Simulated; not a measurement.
Reaction (formal exchange of groups at the Si–C bond): `BC([SiH3])C#C` + `[O]1[SiH2][S][GaH]1` → `[SiH3][Ga]1[O][SiH2][S]1` + `BCC#C`

Calculated with an electronic-structure code (gas phase, PBE0-D4/def2-TZVP geometries, no zero-point term in ΔE). CCSD(T)/CBS is the MP2 limit (def2-TZVPP, def2-QZVPP) plus CCSD(T) − MP2 in def2-TZVPP, frozen cores. DFT in def2-TZVPP. For Ga outer-core shells are correlated without core-valence functions, which leaves a few kJ/mol of doubt a bond. Scalar relativity is left out up to krypton.

`BC([SiH3])C#C`:

```xyz
12

B     0.722    1.408   -0.610
C    -0.246    0.555    0.230
Si    0.909   -0.853    0.860
C    -1.350   -0.098   -0.429
C    -2.249   -0.675   -0.979
H     0.796    1.259   -1.792
H     1.459    2.166   -0.051
H    -0.547    1.039    1.167
H     1.493   -1.581   -0.292
H     0.071   -1.768    1.671
H     1.993   -0.280    1.698
H    -3.050   -1.171   -1.474
```

`[O]1[SiH2][S][GaH]1`:

Cartesian coordinates in Å:
```
O 0.138 -0.918 0.724
Si -0.931 -0.342 -0.389
S 0.130 1.474 -0.927
Ga 1.348 0.446 0.596
H -1.091 -1.239 -1.560
H -2.262 -0.036 0.190
H 2.669 0.615 1.366
```

`[SiH3][Ga]1[O][SiH2][S]1`:

Cartesian coordinates in Å:
```
Si -0.824 2.180 0.932
Ga 0.147 0.209 0.001
O -0.604 -1.457 -0.171
Si 0.688 -2.190 -0.881
S 2.033 -0.494 -0.934
H 0.162 3.287 0.880
H -1.208 1.909 2.341
H -2.031 2.540 0.144
H 1.245 -3.297 -0.064
H 0.391 -2.687 -2.248
```

`BCC#C`:

Cartesian coordinates in Å:
```
B -1.514 -0.083 0.053
C -0.075 -0.574 -0.303
C 1.043 0.264 0.076
C 1.957 0.972 0.398
H -2.434 -0.782 -0.259
H -1.716 0.951 0.616
H -0.065 -0.765 -1.388
H 0.035 -1.583 0.125
H 2.769 1.599 0.683
```

```tsv
level	ΔE (kcal/mol)
PBE0	-5.1
MP2/def2-TZVPP	-1.3
```

(1) What does CCSD(T)/CBS give? (Best estimate.)

Largest T1 diagnostic among the species: 0.015.

## Answers

(1) The calculation gave: -4.1 kcal/mol. The listed levels differ from it by -1.0, 2.8 kcal/mol.

The D4 term adds +1.3 kcal/mol with B3LYP and +0.6 kcal/mol with PBE0; it sums over pairs of atoms, weighted by their polarisabilities, and B3LYP, whose exchange is more repulsive, gets the larger term. In def2-TZVPP, CCSD(T) changes the Hartree–Fock value by +2.1 kcal/mol (the triples alone add +0.5 kcal/mol) and MP2 changes it by +4.0 kcal/mol.

B3LYP here is the variant with VWN-RPA as its local correlation; programs differ in this.

CCSD(T)/CBS has its own doubt, a few kJ/mol and more with outer-core shells, so smaller differences from it don't rank the levels.

Wall times of runs on species here (7 to 12 atoms): PBE0-D4/def2-TZVPP single point (4 runs), 1.1 to 5.5 s each on 2 to 4 threads, plus one NVIDIA H100 GPU for one of the runs; MP2/def2-QZVPP single point (4 runs), 7.5 to 29 s each on 2 to 4 threads, plus one NVIDIA H100 GPU for one of the runs; PBE0-D4/def2-TZVP relaxation (4 runs), 12 to 87 s each on 2 to 4 threads, plus one NVIDIA H100 GPU for one of the runs; PBE0-D4/def2-TZVP vibrational analysis (3 runs), 53 s to 2.8 min each on 2 threads, plus one NVIDIA H100 GPU for one of the runs. They ran on various AMD EPYC, Arm Neoverse and Intel Xeon processors. The hosts and some GPUs were shared, so the times are rough. The program was a development build.
